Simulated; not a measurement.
Consider the cleavage of the B–B bond: `OBB(O)F` + `CNC` → `CN(C)B(O)F` + `BO`.

Computed with an electronic-structure code on PBE0-D4/def2-TZVP structures; ΔE is electronic, products minus reactants. CCSD(T)/CBS is the MP2 limit (def2-TZVPP, def2-QZVPP) plus CCSD(T) − MP2 in def2-TZVPP, frozen cores. This one scheme is used for every species. Functionals use def2-TZVPP. B3LYP here is the variant with VWN-RPA as its local correlation; programs differ in this. Each species was taken in one conformer, which may not be the lowest.

Problem. Is it downhill or uphill in electronic energy at CCSD(T)/CBS, and by how much? (Best estimate.)

Solution. The calculation gave: Downhill: ΔE = -1.32 eV.

Problem. What do these levels give: LDA (SPW92), PBE0-D4, r2SCAN0-D4, BHLYP-D4, ωB97X-V, ωB97M-V, B2PLYP, B3LYP, CAM-B3LYP, LC-ωPBE, HF/def2-SVP, CCSD/def2-SVP? (Best estimate.)

Solution. The program gave: LDA (SPW92) -1.36, PBE0-D4 -1.29, r2SCAN0-D4 -1.37, BHLYP-D4 -1.40, ωB97X-V -1.29, ωB97M-V -1.34, B2PLYP -1.32, B3LYP -1.28, CAM-B3LYP -1.33, LC-ωPBE -1.26, HF/def2-SVP -1.45, CCSD/def2-SVP -1.41 eV.

Problem. What do rigid-rotor, harmonic-oscillator terms from PBE0-D4/def2-TZVP frequencies (298.15 K, 1 bar) make of the CCSD(T)/CBS value? (Best estimate.)

Solution. The program gave: ΔZPE = -0.06 eV, ΔH = -1.37 eV, ΔS = -7 J/(mol·K), ΔG = -1.35 eV.

Largest T1 diagnostic among the species: 0.014.

Leaving LDA and LC-ωPBE aside and taking each functional with its dispersion term where it has one, the values, not all of them listed here, spread over 0.17 eV, from BHLYP-D4 to revPBE-D4. LDA lies −0.17 eV from PBE without D4. From r2SCAN to r2SCAN0 (25 % exact exchange), in def2-TZVPP and without D4, ΔE moves by −0.03 eV. The D4 term adds −0.06 eV with B3LYP and −0.03 eV with PBE0; it sums over pairs of atoms, weighted by their polarisabilities, and B3LYP, whose exchange is more repulsive, gets the larger term.

Wall times of runs on species here (5 to 13 atoms): revPBE-D4/def2-TZVPP single point (4 runs), 0.55 to 13 s each on 2 threads, plus one NVIDIA H100 GPU for one of the runs; PBE0-D4/def2-TZVP vibrational analysis (4 runs), 13 s to 2.1 min each on 2 threads, plus one NVIDIA H100 GPU for one of the runs. They ran on AMD EPYC 7R13 or Intel Xeon Platinum 8581C (where recorded). Some hosts and some GPUs were shared, and the program was a development build.
